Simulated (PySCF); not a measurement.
Work out the structure from these simulated measurements.

Formula: C6H4F3P.

- UV, first state: lowest singlet excitation: 4.85 eV (255 nm, f = 0.012) [TDDFT CAM-B3LYP/def2-SVPD]
- Triplet: lowest triplet excitation (Tamm–Dancoff): 3.22 eV [TDA CAM-B3LYP/def2-SVPD]
- NMR, other nuclei: isotropic shieldings of nuclei other than C and H, by class: 249 (3 F), 81 (1 P) ppm [GIAO PBE0/pcSseg-1]
- 13C NMR: chemical shifts (computed TMS as zero) by class: 169.1 (1 C), 162.8 (1 C), 141.1 (1 C), 139.4 (1 C), 133.6 (1 C), 132.1 (1 C) ppm [GIAO PBE0/pcSseg-1]
- Dipole: 2.57 D [CAM-B3LYP/def2-SVPD]
- Polarisability: 93.3 au [CAM-B3LYP/def2-SVPD]
- Rotational structure: rotational constants A, B, C: 2.365, 0.763, 0.641 GHz [GFN2-xTB]
- UV, strongest line: among the 8 lowest singlet transitions: S7 at 6.67 eV (186 nm, f = 0.476) [TDDFT CAM-B3LYP/def2-SVPD]
- 1H NMR: chemical shifts (computed TMS as zero) by class: 9.72 (1 H), 9.47 (1 H), 8.38 (1 H), 8.18 (1 H) ppm [GIAO PBE0/pcSseg-1]

The electronic properties come from PySCF, for the isolated species, density fitting. Levels stand in brackets. Isolated species at its GFN2-xTB geometry, gas phase. NMR classes are plain means over equivalent atoms (diastereotopic ones count apart unless rotation or inversion swaps them), as if these changed places fast.

Problem. What is the compound? Reason from the data.

Solution. Numbering: `[F:1][C:2]([F:3])([F:4])[c:5]1[cH:6][cH:7][cH:8][p:9][cH:10]1`. 6 carbons fall into 6 classes; from least to most shielded: aromatic CH carbon [C8] (169.1 ppm), aromatic CH carbon [C10] (162.8 ppm), substituted aromatic carbon [C5] (141.1 ppm), aromatic CH carbon [C7] (139.4 ppm), CF3 carbon [C2] (133.6 ppm), aromatic CH carbon [C6] (132.1 ppm). Hydrogen classes from least to most shielded: 1 H on an aromatic CH carbon, C10 (9.72 ppm), 1 H on an aromatic CH carbon, C8 (9.47 ppm), 1 H on an aromatic CH carbon, C7 (8.38 ppm), 1 H on an aromatic CH carbon, C6 (8.18 ppm). The other shieldings belong to: 249 ppm, fluorine of a CF3 group [F1/F3/F4]; 81 ppm, phosphorus bonded to 2 C [P9]. The optimised geometry has point group C1 and is an asymmetric top. Structure: `FC(F)(F)c1cccpc1`. Computed isomers that give other values at the same levels: `FC(F)(F)c1ccpcc1` (13C chemical shifts (computed TMS as zero) by class: 166.1 (2 C), 136.7 (1 C), 136.1 (2 C), 134.4 (1 C) ppm); `FC(F)(F)c1ccccp1` (1H chemical shifts (computed TMS as zero) by class: 9.33 (1 H), 8.56 (1 H), 8.30 (1 H), 7.99 (1 H) ppm); `C#CP(C#CC)C(F)(F)F` (13C chemical shifts (computed TMS as zero) by class: 140.3 (1 C), 115.1 (1 C), 103.3 (1 C), 79.8 (1 C), 73.3 (1 C), 6.1 (1 C) ppm). The assignments are read from this structure; whether some other isomer fits the data as well wasn't checked.

Conformer computed: `[F:1][C:2]([F:3])([F:4])[c:5]1[cH:6][cH:7][cH:8][p:9][cH:10]1`: F1–C2–C5–C6 150°.

Wall times with 14 atoms in the input: PBE0/pcSseg-1 NMR shielding (4 runs), 32 s to 1.9 min each; TDDFT CAM-B3LYP/def2-SVPD, 61 s. They ran on one thread of Arm Neoverse N1 or Arm Neoverse V1 (where recorded). Each time covers all that its run computed. Some hosts were shared with other jobs, which can slow a run.
